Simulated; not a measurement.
Ideal-gas functions of BGeH$_{5}$O, SMILES `O[BH][GeH3]` at 400 K and 1 bar, from a frequency run at PBE0-D4/def2-TZVP.

Molar mass 104.46 g/mol, point group Cs (symmetry number 1), electronic degeneracy 1, moments of inertia 14.922, 154.475, 163.256 u Å². Harmonic wavenumbers (cm⁻¹, unscaled): 66, 225, 383, 444, 600, 630, 807, 865, 885, 908, 989, 1181, 1366, 2130, 2130, 2147, 2553, 3846.

Use S(trans) = R[1.5 ln M + 2.5 ln T − 1.1517]; rotational temperatures θ = 24.2544 K / I; S(rot) = R[ln(√π/σ · √(T³/θAθBθC)) + 1.5]; for each mode x = 1.438777 ν̃/T, S = R[x/(eˣ − 1) − ln(1 − e⁻ˣ)] and H = RT x/(eˣ − 1); 1 cm⁻¹ = 0.0119627 kJ/mol; R = 8.31446 J/(mol·K).

Q: By hand: the entropy, in J/(mol·K).

A: Translation 172.9. Rotation: θ = 1.6254, 0.157, 0.1486 K, giving 105.6. Vibration, mode by mode: 20.29, 10.30, 6.28, 5.25, 3.36, 3.09, 1.87, 1.58, 1.50, 1.40, 1.11, 0.63, 0.36, 0.03, 0.03, 0.03, 0.01, 0.00, in all 57.1. Electronic 0.0. Sum 335.6 J/(mol·K).

Q: By hand: H − E and G − E in kJ/mol, counted from the electronic energy.

A: Zero-point energy ½ × 22155 × 0.0119627 = 132.5; thermal vibration 12.5; translation, rotation and pV give 4 RT = 13.3. H − E = 158.3 kJ/mol, and G − E = 158.3 − 400 × 335.6/1000 = 24.1 kJ/mol.

Vibration gives 17 % of the entropy, 20.3 J/(mol·K) of it from the mode under 150 cm⁻¹: soft modes count most, and the harmonic formula is weakest for them. The sum counts one conformer and one mirror image; others add a mixing term.

Wall times of runs on this molecule (8 atoms): PBE0-D4/def2-TZVP relaxation, 18 s; PBE0-D4/def2-TZVP vibrational analysis, 53 s. They ran on 2 threads of Intel Xeon Platinum 8581C. The hosts were shared with other jobs. The program was a development build.
